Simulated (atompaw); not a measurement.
**zinc (Zn) PAW (atompaw): all-electron and pseudo phase curves**

```
Element                 : zinc
Generator               : atompaw 4.2.0.5
Type                    : PAW
Functional              : PBE
Relativity              : scalar-relativistic
Frozen core             : [Ar]
Valence charge          : 12
Reference configuration : 3d10 4s2 4p0
Partial waves           : 4s (bound): rc 2.20 bohr; 4s channel at -0.05 Ry: rc 2.20 bohr; 4p (bound, empty): rc 2.20 bohr; 4p channel at 0.6 Ry: rc 2.20 bohr; 3d (bound): rc 1.70 bohr; 3d channel at 1.15 Ry: rc 1.70 bohr
Local potential         : ultrasoft scheme with l = 3 at 0 Ry, radius 1.80 bohr
Core correction         : smooth core density matched at 1.55 bohr
Augmentation charge     : sinc compensation charge, radius 2.15 bohr; PAW radius 2.20 bohr; waves and projectors: custom rrkj gramschmidtortho
```

The phase is arctan(r·u′/u) with u = r·R(r), unwrapped; energies in Ry, scanned from -3 to 5 Ry. A pole is an energy at which the radial function vanishes at the test radius. The pseudo phase is shifted by a multiple of π to meet the all-electron one at the reference energy, and phase errors are pseudo minus all-electron; the curves can meet again beyond the range given. Levels narrower than the energy grid can be missing from the lists of poles.

```json
{"channel": "s", "radius (bohr)": "2.21", "reference energy (Ry)": "-0.44", "poles, all-electron": "2.15", "poles, pseudo": "2.13", "unbroken range about the reference energy with phases within 0.05 rad": "below 4.2", "phase error 1 Ry above the reference energy (rad)": "-0.000"}
{"channel": "p", "radius (bohr)": "2.21", "reference energy (Ry)": "-0.08", "poles, all-electron": "3.45", "poles, pseudo": "3.40", "unbroken range about the reference energy with phases within 0.05 rad": "the whole range", "phase error 1 Ry above the reference energy (rad)": "-0.000"}
{"channel": "d", "radius (bohr)": "2.21", "reference energy (Ry)": "-0.75", "poles, all-electron": "-0.60", "poles, pseudo": "-0.60", "unbroken range about the reference energy with phases within 0.05 rad": "the whole range", "phase error 1 Ry above the reference energy (rad)": "+0.000"}
```

Phases in the d channel:

```tsv
E (Ry)	all-electron	pseudo
-3.00	1.322	1.322
-2.52	1.300	1.300
-2.04	1.267	1.267
-1.56	1.210	1.210
-1.08	1.010	1.010
-0.60	-1.577	-1.577
-0.12	-1.831	-1.831
0.36	-1.934	-1.934
0.84	-2.049	-2.049
1.32	-2.230	-2.230
1.80	-2.590	-2.590
2.28	-3.288	-3.288
2.76	-3.957	-3.957
3.24	-4.290	-4.289
3.72	-4.456	-4.455
4.20	-4.553	-4.553
4.68	-4.619	-4.618
```

Run time: the atompaw run behind this took 9.2 s (wall time) on one thread (processor not recorded).
